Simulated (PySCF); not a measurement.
CH3Cl, charge +1, doublet, geometry from GFN2-xTB (a state made from the parent by changing its charge; the spin is typed, not shown lowest), with bond 2-1 at 3.0 times its length.

Here is a job for PySCF.
```python
from pyscf import gto, scf

mol = gto.M(
    atom='''
C    -0.001316    0.045233   -1.082383
Cl    0.004968   -0.170763    4.086236
H    -0.032116    1.094163   -1.421473
H     0.908733   -0.428975   -1.486269
H    -0.881960   -0.481562   -1.486289
''',
    basis='3-21g',
    charge=1,
    spin=1,
    verbose=4,
)

mf = scf.UHF(mol)
mf.kernel()
mo_i, mo_e, stable_i, stable_e = mf.stability(internal=True, external=True, return_status=True, nroots=6, tol=1e-6)
print('internally stable:', stable_i, ' externally stable:', stable_e)
if not stable_i:
    umf = mf.copy()
    umf.scf_summary = {}
    umf.kernel(umf.make_rdm1(mo_i, mf.mo_occ))
```

**Question.** What nuclear repulsion energy does PySCF with HF/3-21G give?

**Answer.** 24.7329 Eh

**Question.** Give the number of basis functions at the level HF/3-21G.

**Answer.** 28

**Question.** Predict the HOMO energy from HF/3-21G.

**Answer.** -15.56 eV

**Question.** Estimate the total energy that HF/3-21G returns for this input.

**Answer.** -496.232689 Ha

**Question.** Predict the <S^2> from HF/3-21G.

**Answer.** 0.750

These values belong to the state on which the SCF converged, which isn't shown to be the lowest.
